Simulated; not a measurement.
Input:
A basis named .json is the Basis Set Exchange file of that set.

Input:
```yaml
crystal:
  periodic: [false, false, false]
  atoms:
    - {symbol: Re, position_ang: [-0.00000000, -0.00000000, -0.40844463]}
    - {symbol: Cl, position_ang: [0.00000000, 0.00000000, 1.80196162]}
basis:
  gaussian:
    orbitals: def2-QZVPP.json
hamiltonian:
  xc: {name: PBE0}
magnetization: {spin_polarized: true, initial_magnetization: 4}
```

Question: What final total energy does it print?

Answer: -538.29509 Eh (PBE0/def2-QZVPP). The basis has 158 functions.

The spin state was set by rule; other spins were not relaxed.
